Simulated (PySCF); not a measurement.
# Dipole response of Rf⁵⁸⁺ (rutherfordium, charge +58)

[Kr] 4d10, closed-shell 1S. Calculation: PySCF 2.14, in an uncontracted even-tempered set (18 s from 8.9 bohr⁻², ratio 2.5; 14 p from 12 bohr⁻², ratio 2.5; 8 d from 12 bohr⁻², ratio 2.5; 4 f from 55 bohr⁻², ratio 2.7; 3 g from 83 bohr⁻², ratio 2.7); scalar relativity by spin-free X2C-1e. Coupled (time-dependent) response in atomic units; α is the mean over directions.

```
method  mean α (bohr³)  C₆ (like pair)      S(−4)
   UHF        0.003598       0.0005331  2.179e-06
  PBE0        0.003628       0.0005376  2.228e-06
```

S(−4) is the Cauchy moment in α(ω) = α(0) + S(−4) ω² + …

α(iu) at PBE0:

```csv
u (hartree),α(iu) (bohr³)
0,0.003628
5.00,0.003574
10.0,0.003423
20.0,0.002968
30.0,0.002496
40.0,0.002102
50.0,0.001795
75.0,0.001288
100,0.0009936
150,0.0006701
250,0.0003792
```

A single London oscillator, α(iu) = α/(1 + u²/ω²), gives C₆ = (3/4) ω α². Matching the computed C₆ needs ω = 4 × 0.0005376 / (3 × 0.003628²) = 54.5 hartree.

For an ion, C₆ is the dispersion term alone; charge-induced terms of lower order in 1/R come first.

Spin-orbit coupling, which splits the p, d and f shells strongly at this Z, is absent.
